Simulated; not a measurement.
Calculated with an electronic-structure code (gas phase, PBE0-D4/def2-TZVP geometries, no zero-point term in ΔE). CBS: MP2 limit from def2 TZ/QZ plus the TZ coupled-cluster correction, frozen cores. DFT in def2-TZVPP. B3LYP here is the variant with VWN-RPA as its local correlation; programs differ in this. Each species was taken in one conformer, which may not be the lowest.

`[SiH3]CN[SiH3]` + `CC(N)S` → `CC(S)N[SiH3]` + `NC[SiH3]`  (ligand exchange at the Si–N bond)

`[SiH3]CN[SiH3]`:

```xyz
13

Si   -0.483    2.073   -0.440
C    -0.713    0.213   -0.231
N     0.397   -0.366    0.508
Si    0.857   -2.015    0.352
H     0.699    2.358   -1.295
H    -1.695    2.691   -1.044
H    -0.253    2.677    0.903
H    -1.695    0.001    0.218
H    -0.741   -0.228   -1.234
H     0.600    0.103    1.376
H     2.076   -2.217    1.177
H     1.133   -2.296   -1.082
H    -0.182   -2.996    0.792
```

`CC(N)S`:

```xyz
11

C     0.551    0.570    0.736
C     0.006   -0.089   -0.519
N    -0.236   -1.510   -0.422
S    -1.603    0.624   -1.020
H     0.749    1.634    0.585
H    -0.159    0.466    1.560
H     1.492    0.091    1.024
H     0.705    0.063   -1.346
H    -0.800   -1.720    0.394
H     0.637   -2.017   -0.344
H    -1.342    1.888   -0.648
```

`CC(S)N[SiH3]`:

```xyz
14

C     1.755   -0.227   -0.986
C     0.281   -0.156   -0.638
S    -0.500    0.937   -1.912
N     0.071    0.265    0.714
Si   -1.342   -0.136    1.616
H     1.903   -0.579   -2.008
H     2.258   -0.908   -0.298
H     2.216    0.760   -0.894
H    -0.169   -1.144   -0.760
H    -1.751    0.848   -1.432
H     0.528    1.141    0.924
H    -1.508   -1.613    1.583
H    -2.608    0.461    1.091
H    -1.134    0.352    3.002
```

`NC[SiH3]`:

Cartesian coordinates in Å:
```
N -1.207 0.887 -0.221
C -0.400 -0.020 0.588
Si 1.027 -0.703 -0.433
H -0.663 1.688 -0.517
H -1.998 1.241 0.301
H -1.020 -0.873 0.884
H -0.008 0.414 1.522
H 1.814 0.428 -1.001
H 0.528 -1.543 -1.552
H 1.927 -1.517 0.430
```

Q: Is it downhill or uphill in electronic energy at CCSD(T)/CBS, and by how much? (Best estimate.)

A: the program gave: Downhill: ΔE = -9.8 kJ/mol.

Q: What do these levels give: PBE-D4, ωB97M-V, B3LYP, MP2/def2-TZVPP, SCS-MP2/def2-TZVPP, MP2/CBS(def2)? (Best estimate.)

A: the program gave: PBE-D4 -11.5, ωB97M-V -9.4, B3LYP -8.4, MP2/def2-TZVPP -10.6, SCS-MP2/def2-TZVPP -9.6, MP2/CBS(def2) -10.5 kJ/mol.

Largest T1 diagnostic among the species: 0.011.

In def2-TZVPP, CCSD(T) changes the Hartree–Fock value by −3.9 kJ/mol (the triples alone add −1.0 kJ/mol) and MP2 changes it by −4.6 kJ/mol.

Wall-clock times of runs on species here (10 to 14 atoms): PBE-D4/def2-TZVPP single point (4 runs), 1.9 to 3.8 s each; PBE0-D4/def2-TZVPP single point (4 runs), 1.9 to 4 s each; B97M-V/def2-TZVPP single point (3 runs), 6.5 to 13 s each; PBE0-D4/def2-TZVP relaxation (4 runs), 18 to 32 s each; PBE0-D4/def2-TZVP vibrational analysis (3 runs), 81 s to 3.2 min each; CCSD(T)/def2-TZVPP single point (4 runs), 38 s to 9 min each. They ran on 2 to 4 threads of various AMD EPYC, Arm Neoverse and Intel Xeon processors. The hosts were shared, and the program was a development build.
